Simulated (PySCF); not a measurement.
PySCF input for Al(F)(NHMe)(OH) (CH₅AlFNO), SMILES C[NH][Al]([OH])[F], PBE/def2-TZVP. Geometry: r2SCAN-D4/def2-SVP. The structure was generated by enumeration; whether it is a known compound was not checked. One conformer was computed; it need not be the lowest.

```python
import numpy as np
from pyscf import gto, scf, dft, lo
from pyscf.data import radii
from pyscf.prop.polarizability import rks as pol

mol = gto.M(
    atom='''
    Al   -0.03302468   -0.53618784    0.00000000
    F    -1.07656872   -1.83316610   -0.00000000
    N    -0.68425059    1.09960193   -0.00000000
    C     0.06971554    2.34067812    0.00000000
    H    -1.68890067    1.25344496   -0.00000000
    H    -0.13445223    2.96405627   -0.89145064
    H    -0.13445224    2.96405627    0.89145065
    H     1.14910502    2.12256862    0.00000000
    O     1.64738468   -0.74904322   -0.00000000
    H     2.11952288   -1.58412574    0.00000000
    ''',
    basis='def2-TZVP',
    charge=0,
    spin=0,
    symmetry=True,
    max_memory=1600,
    verbose=4,
)
mf = dft.RKS(mol, xc='pbe').density_fit(auxbasis='def2-universal-jkfit')
mf.grids.level = 3
mf.conv_tol = 1e-10
mf.max_cycle = 100
mf.kernel()
mf.analyze()

# [left out here: the lines that compute and print the populations, bond orders and multipoles]
```

It prints:

```
PySCF version 2.14.0

[INPUT] verbose = 4
[INPUT] num. atoms = 10
[INPUT] num. electrons = 48
[INPUT] charge = 0
[INPUT] spin (= nelec alpha-beta = 2S) = 0
[INPUT] symmetry True subgroup None
[INPUT] Mole.unit = angstrom
[INPUT] Symbol           X                Y                Z      unit          X                Y                Z       unit  Magmom
[INPUT]  1 Al    -0.033024680000  -0.536187840000   0.000000000000 AA   -0.062407600551  -1.013248168922   0.000000000000 Bohr   0.0
[INPUT]  2 F     -1.076568720000  -1.833166100000   0.000000000000 AA   -2.034420035074  -3.464181869837   0.000000000000 Bohr   0.0
[INPUT]  3 N     -0.684250590000   1.099601930000   0.000000000000 AA   -1.293046215672   2.077946493743   0.000000000000 Bohr   0.0
[INPUT]  4 C      0.069715540000   2.340678120000   0.000000000000 AA    0.131743277226   4.423240592562   0.000000000000 Bohr   0.0
[INPUT]  5 H     -1.688900670000   1.253444960000   0.000000000000 AA   -3.191559717894   2.368667686616   0.000000000000 Bohr   0.0
[INPUT]  6 H     -0.134452230000   2.964056270000  -0.891450640000 AA   -0.254077891537   5.601254568100  -1.684597563168 Bohr   0.0
[INPUT]  7 H     -0.134452240000   2.964056270000   0.891450650000 AA   -0.254077910434   5.601254568100   1.684597582066 Bohr   0.0
[INPUT]  8 H      1.149105020000   2.122568620000   0.000000000000 AA    2.171493776163   4.011073372396   0.000000000000 Bohr   0.0
[INPUT]  9 O      1.647384680000  -0.749043220000   0.000000000000 AA    3.113105867004  -1.415486541262   0.000000000000 Bohr   0.0
[INPUT] 10 H      2.119522880000  -1.584125740000   0.000000000000 AA    4.005317757949  -2.993563795474   0.000000000000 Bohr   0.0

nuclear repulsion = 224.273073250659
point group symmetry = Cs
symmetry origin: [-3.93692930e-10  1.18107886e-09  3.93692949e-10]
symmetry axis x: [ 1.00000000e+00  1.65687889e-10 -2.40965181e-10]
symmetry axis y: [ 1.65687888e-10 -1.00000000e+00 -2.83982167e-10]
symmetry axis z: [-2.40965181e-10  2.83982093e-10 -1.00000000e+00]
num. orbitals of irrep A' = 130
num. orbitals of irrep A" = 61
number of shells = 77
number of NR pGTOs = 287
number of NR cGTOs = 191
basis = def2-TZVP
ecp = {}


******** <class 'pyscf.df.df_jk.DFSymAdaptedRKS'> ********
method = DFSymAdaptedRKS
initial guess = minao
damping factor = 0
level_shift factor = 0
DIIS = <class 'pyscf.scf.diis.CDIIS'>
diis_start_cycle = 1
diis_space = 8
diis_damp = 0
SCF conv_tol = 1e-10
SCF conv_tol_grad = None
SCF max_cycles = 100
direct_scf = False
XC library pyscf.dft.libxc version 7.1.2
    S. Lehtola, C. Steigemann, M. J. T. Oliveira, and M. A. L. Marques,  SoftwareX 7, 1–5 (2018)
XC functionals = pbe
    J. P. Perdew, K. Burke, and M. Ernzerhof,  Phys. Rev. Lett. 77, 3865 (1996)
    J. P. Perdew, K. Burke, and M. Ernzerhof,  Phys. Rev. Lett. 78, 1396 (1997)
    J. P. Perdew, K. Burke, and M. Ernzerhof,  Phys. Rev. Lett. 77, 3865 (1996)
    J. P. Perdew, K. Burke, and M. Ernzerhof,  Phys. Rev. Lett. 78, 1396 (1997)
radial grids:
    Treutler-Ahlrichs [JCP 102, 346 (1995); DOI:10.1063/1.469408] (M4) radial grids

becke partition: Becke, JCP 88, 2547 (1988); DOI:10.1063/1.454033
pruning grids: <function nwchem_prune>
grids dens level: 3
symmetrized grids: True
atomic radii adjust function: <function treutler_atomic_radii_adjust>
small_rho_cutoff = 0
Freeze 0 electrons in irreps []
    48 free electrons in irreps A' A"
Set gradient conv threshold to 1e-05
Initial guess from minao.
tot grids = 124584
init E= -513.32545486823
HOMO (A") = -0.292691050452861  LUMO (A') = -0.0953760483442778  gap/eV = 5.36921
cycle= 1 E= -512.947961628978  delta_E= 0.377  |g|= 1.22  |ddm|= 2.52
HOMO (A") = -0.0675537885987154  LUMO (A') = 0.0081551404616089  gap/eV = 2.06014
cycle= 2 E= -511.751535195106  delta_E=  1.2  |g|= 2.71  |ddm|= 2.32
HOMO (A") = -0.188178635779717  LUMO (A') = -0.044781173978798  gap/eV = 3.90204
cycle= 3 E= -513.204519419232  delta_E= -1.45  |g|= 0.27  |ddm|= 1.85
HOMO (A") = -0.216965575153926  LUMO (A') = -0.0466736956066782  gap/eV = 4.63388
cycle= 4 E= -513.211676669119  delta_E= -0.00716  |g|= 0.223  |ddm|= 0.269
HOMO (A") = -0.203137463005819  LUMO (A') = -0.0458374144199496  gap/eV = 4.28035
cycle= 5 E= -513.220323545767  delta_E= -0.00865  |g|= 0.0327  |ddm|= 0.113
HOMO (A") = -0.203044926387397  LUMO (A') = -0.0446827664149012  gap/eV = 4.30925
cycle= 6 E= -513.220517648593  delta_E= -0.000194  |g|= 0.0131  |ddm|= 0.027
HOMO (A") = -0.202534972785703  LUMO (A') = -0.044753352278228  gap/eV = 4.29346
cycle= 7 E= -513.220550688647  delta_E= -3.3e-05  |g|= 0.00407  |ddm|= 0.00738
HOMO (A") = -0.202886443428285  LUMO (A') = -0.0449722418689689  gap/eV = 4.29706
cycle= 8 E= -513.220553497068  delta_E= -2.81e-06  |g|= 0.00176  |ddm|= 0.00302
HOMO (A") = -0.202744614531363  LUMO (A') = -0.0449580803974285  gap/eV = 4.29359
cycle= 9 E= -513.220554003354  delta_E= -5.06e-07  |g|= 0.000462  |ddm|= 0.00105
HOMO (A") = -0.202779243361494  LUMO (A') = -0.0449436821027547  gap/eV = 4.29492
[...]
pop of  0 Al 5px          0.00024
pop of  0 Al 5py          0.00017
pop of  0 Al 5pz          0.00011
pop of  0 Al 6px          0.00074
pop of  0 Al 6py          0.00067
pop of  0 Al 6pz          0.00009
pop of  0 Al 3dxy         0.00711
pop of  0 Al 3dyz         0.02148
pop of  0 Al 3dz^2        0.00219
pop of  0 Al 3dxz         0.01816
pop of  0 Al 3dx2-y2      0.00944
pop of  0 Al 4dxy         0.00339
pop of  0 Al 4dyz         0.00039
pop of  0 Al 4dz^2        0.00041
pop of  0 Al 4dxz         0.00035
pop of  0 Al 4dx2-y2      0.00230
pop of  0 Al 4f-3         0.00128
pop of  0 Al 4f-2         0.00054
pop of  0 Al 4f-1         0.00054
pop of  0 Al 4f+0         0.00126
pop of  0 Al 4f+1         0.00036
pop of  0 Al 4f+2         0.00009
pop of  0 Al 4f+3         0.00070
pop of  1 F 1s            1.99995
pop of  1 F 2s            1.83674
pop of  1 F 3s            0.00151
pop of  1 F 4s            0.00025
pop of  1 F 5s            0.00004
pop of  1 F 2px           1.88828
pop of  1 F 2py           1.87717
pop of  1 F 2pz           1.90537
pop of  1 F 3px           0.00139
pop of  1 F 3py           0.00139
pop of  1 F 3pz           0.00253
pop of  1 F 4px           0.00041
pop of  1 F 4py           0.00050
pop of  1 F 4pz           0.00007
pop of  1 F 3dxy          0.00258
pop of  1 F 3dyz          0.00089
pop of  1 F 3dz^2         0.00083
pop of  1 F 3dxz          0.00060
pop of  1 F 3dx2-y2       0.00133
pop of  1 F 4dxy          0.00051
pop of  1 F 4dyz          0.00016
pop of  1 F 4dz^2         0.00016
pop of  1 F 4dxz          0.00011
pop of  1 F 4dx2-y2       0.00022
pop of  1 F 4f-3          0.00004
pop of  1 F 4f-2          0.00002
pop of  1 F 4f-1          0.00002
pop of  1 F 4f+0          0.00001
pop of  1 F 4f+1          0.00001
pop of  1 F 4f+2          0.00000
pop of  1 F 4f+3          0.00005
pop of  2 N 1s            1.99989
pop of  2 N 2s            1.30945
pop of  2 N 3s            0.00173
pop of  2 N 4s            0.00145
pop of  2 N 5s            0.00013
pop of  2 N 2px           1.22831
pop of  2 N 2py           1.29727
pop of  2 N 2pz           1.70972
pop of  2 N 3px           0.00110
pop of  2 N 3py           0.00115
pop of  2 N 3pz           0.02059
pop of  2 N 4px           0.00038
pop of  2 N 4py           0.00078
pop of  2 N 4pz           0.00032
pop of  2 N 3dxy          0.00067
pop of  2 N 3dyz          0.00052
pop of  2 N 3dz^2         0.00229
pop of  2 N 3dxz          0.00006
pop of  2 N 3dx2-y2       0.00087
pop of  2 N 4dxy          0.00019
pop of  2 N 4dyz          0.00028
pop of  2 N 4dz^2         0.00025
pop of  2 N 4dxz          0.00003
pop of  2 N 4dx2-y2       0.00024
pop of  2 N 4f-3          0.00009
pop of  2 N 4f-2          0.00001
pop of  2 N 4f-1          0.00032
pop of  2 N 4f+0          0.00034
pop of  2 N 4f+1          0.00035
pop of  2 N 4f+2          0.00001
pop of  2 N 4f+3          0.00054
pop of  3 C 1s            1.99985
pop of  3 C 2s            1.02317
pop of  3 C 3s            0.00229
pop of  3 C 4s            0.00083
pop of  3 C 5s            0.00004
pop of  3 C 2px           1.08279
pop of  3 C 2py           0.96826
pop of  3 C 2pz           1.13619
pop of  3 C 3px           0.00240
pop of  3 C 3py           0.00286
pop of  3 C 3pz           0.00243
pop of  3 C 4px           0.00036
pop of  3 C 4py           0.00054
pop of  3 C 4pz           0.00013
pop of  3 C 3dxy          0.00103
pop of  3 C 3dyz          0.00261
pop of  3 C 3dz^2         0.00116
pop of  3 C 3dxz          0.00132
pop of  3 C 3dx2-y2       0.00114
pop of  3 C 4dxy          0.00007
pop of  3 C 4dyz          0.00008
pop of  3 C 4dz^2         0.00009
pop of  3 C 4dxz          0.00016
pop of  3 C 4dx2-y2       0.00019
pop of  3 C 4f-3          0.00013
pop of  3 C 4f-2          0.00002
pop of  3 C 4f-1          0.00102
pop of  3 C 4f+0          0.00001
pop of  3 C 4f+1          0.00021
pop of  3 C 4f+2          0.00005
pop of  3 C 4f+3          0.00047
pop of  4 H 1s            0.75644
pop of  4 H 2s            0.00430
pop of  4 H 3s            0.00378
pop of  4 H 2px           0.00056
pop of  4 H 2py           0.00021
pop of  4 H 2pz           0.00160
pop of  5 H 1s            0.88781
pop of  5 H 2s            0.00360
pop of  5 H 3s            0.00250
pop of  5 H 2px           0.00019
pop of  5 H 2py           0.00025
pop of  5 H 2pz           0.00047
pop of  6 H 1s            0.88781
pop of  6 H 2s            0.00360
pop of  6 H 3s            0.00250
pop of  6 H 2px           0.00019
pop of  6 H 2py           0.00025
pop of  6 H 2pz           0.00047
pop of  7 H 1s            0.86899
pop of  7 H 2s            0.00377
pop of  7 H 3s            0.00247
pop of  7 H 2px           0.00065
pop of  7 H 2py           0.00008
pop of  7 H 2pz           0.00010
pop of  8 O 1s            1.99993
pop of  8 O 2s            1.62260
pop of  8 O 3s            0.00213
pop of  8 O 4s            0.00071
pop of  8 O 5s            0.00008
pop of  8 O 2px           1.66852
pop of  8 O 2py           1.59035
pop of  8 O 2pz           1.85172
pop of  8 O 3px           0.00472
pop of  8 O 3py           0.00275
pop of  8 O 3pz           0.00644
pop of  8 O 4px           0.00098
pop of  8 O 4py           0.00023
pop of  8 O 4pz           0.00014
pop of  8 O 3dxy          0.00191
pop of  8 O 3dyz          0.00082
pop of  8 O 3dz^2         0.00190
pop of  8 O 3dxz          0.00087
pop of  8 O 3dx2-y2       0.00319
pop of  8 O 4dxy          0.00013
pop of  8 O 4dyz          0.00005
pop of  8 O 4dz^2         0.00022
pop of  8 O 4dxz          0.00023
pop of  8 O 4dx2-y2       0.00038
pop of  8 O 4f-3          0.00012
pop of  8 O 4f-2          0.00006
pop of  8 O 4f-1          0.00020
pop of  8 O 4f+0          0.00013
pop of  8 O 4f+1          0.00015
pop of  8 O 4f+2          0.00001
pop of  8 O 4f+3          0.00044
pop of  9 H 1s            0.63206
pop of  9 H 2s            0.00558
pop of  9 H 3s            0.00621
pop of  9 H 2px           0.00106
pop of  9 H 2py           0.00102
pop of  9 H 2pz           0.00154
 [note: PySCF takes these on meta-Lowdin orbitals]
 ** Mulliken atomic charges  **
charge of    0Al =      1.17656
charge of    1F =     -0.52314
charge of    2N =     -0.57933
charge of    3C =     -0.23191
charge of    4H =      0.23311
charge of    5H =      0.10519
charge of    6H =      0.10519
charge of    7H =      0.12393
charge of    8O =     -0.76212
charge of    9H =      0.35254
Dipole moment(X, Y, Z, Debye):  0.39348,  0.76870,  0.00000
Mulliken charges [ 0.6033 -0.3285 -0.3757 -0.2827  0.2092  0.1159  0.1159  0.1404 -0.508
  0.3102] spin [0. 0. 0. 0. 0. 0. 0. 0. 0. 0.]
lowdin charges [-0.1506 -0.0108 -0.0916 -0.3539  0.1814  0.1076  0.1076  0.1279 -0.0998
  0.1822] spin [0. 0. 0. 0. 0. 0. 0. 0. 0. 0.]
meta_lowdin charges [ 1.1766 -0.5231 -0.5793 -0.2319  0.2331  0.1052  0.1052  0.1239 -0.7621
  0.3525] spin [0. 0. 0. 0. 0. 0. 0. 0. 0. 0.]
IAO charges [ 1.325  -0.5563 -0.7039 -0.3025  0.2654  0.1319  0.1319  0.1522 -0.8132
  0.3696] spin [0. 0. 0. 0. 0. 0. 0. 0. 0. 0.]
bond order Al1-F2: Mayer 1.123, Wiberg (Lowdin) 1.708
bond order Al1-N3: Mayer 1.257, Wiberg (Lowdin) 1.448
bond order Al1-C4: Mayer 0.041, Wiberg (Lowdin) 0.218
bond order N3-C4: Mayer 0.992, Wiberg (Lowdin) 1.421
bond order Al1-H5: Mayer 0.017, Wiberg (Lowdin) 0.110
bond order N3-H5: Mayer 0.904, Wiberg (Lowdin) 0.878
bond order C4-H6: Mayer 0.962, Wiberg (Lowdin) 0.928
bond order C4-H7: Mayer 0.962, Wiberg (Lowdin) 0.928
bond order C4-H8: Mayer 0.965, Wiberg (Lowdin) 0.907
bond order Al1-O9: Mayer 1.243, Wiberg (Lowdin) 1.722
bond order Al1-H10: Mayer 0.028, Wiberg (Lowdin) 0.112
bond order O9-H10: Mayer 0.885, Wiberg (Lowdin) 1.022
dipole / D [0.3935 0.7687 0.    ] traceless quadrupole (Buckingham) / D A [[-0.4747 -9.4514 -0.    ]
 [-9.4514  0.1129  0.    ]
 [-0.      0.      0.3617]]
ESP charges [ 1.0079 -0.4349 -0.691  -0.0334  0.3105  0.0482  0.0482  0.0788 -0.7271
  0.3929]
Isotropic polarizability 47.7877536323
Polarizability anisotropy 14.1423871795
```

Self-consistency was reached.
